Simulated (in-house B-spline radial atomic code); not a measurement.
## Removing one electron from Th²⁶⁺

Closed shell [Kr] 4d10 4f14 5s2 (5p1/2)2. Computed with an all-electron radial atomic-structure program (B-spline basis): Koopmans values of Dirac-Hartree-Fock plus a diagonal self-energy, in second order or with its direct term screened (direct RPA, with the hole-particle interaction, or full time-dependent Hartree-Fock), linearised in energy; no-pair Dirac-Coulomb Hamiltonian, finite nucleus. Shifts add to the Koopmans value (the ΔSCF shift is orbital relaxation alone); the final value takes TDHF screening with Breit and QED.

The shells are closed in jj coupling only; the real ground state mixes other jj configurations.

Command:
```bash
python run_mb.py task.json out
```
Settings (nuclear radius in fm, box in bohr, cutoff in hartree; a minus after a letter marks j = l - 1/2):
```
basis_form          2
Z                   90
core_configuration  [Kr] 4d10 4f14 5s2 5p-2
rms_radius          5.7848
mass_number         232
speed_of_light      137.036
box_radius          3.931
lmax                7
intervals           58
virtual_cutoff      32400.0
```

Cost of the run: 2.7 min on 1 thread of Arm Neoverse N1, with other jobs on the host.

Energies in eV:

```tsv
subshell	Koopmans	ΔSCF shift	second order	direct RPA	hole-particle	TDHF	Breit + QED	final
5p1/2	816.20	-0.534	?	?	?	?	?	?
```

What does the self-energy do to 5p1/2?

It shifts the removal energy by 1.563 eV in second order, 1.470 with direct RPA, 1.517 with the hole-particle term and 1.553 with TDHF screening (quasi-particle weight 0.993); Breit and QED add -1.354 eV. The final value is 816.40 eV, against 830 ± 40 eV (NIST, tabulated theory).
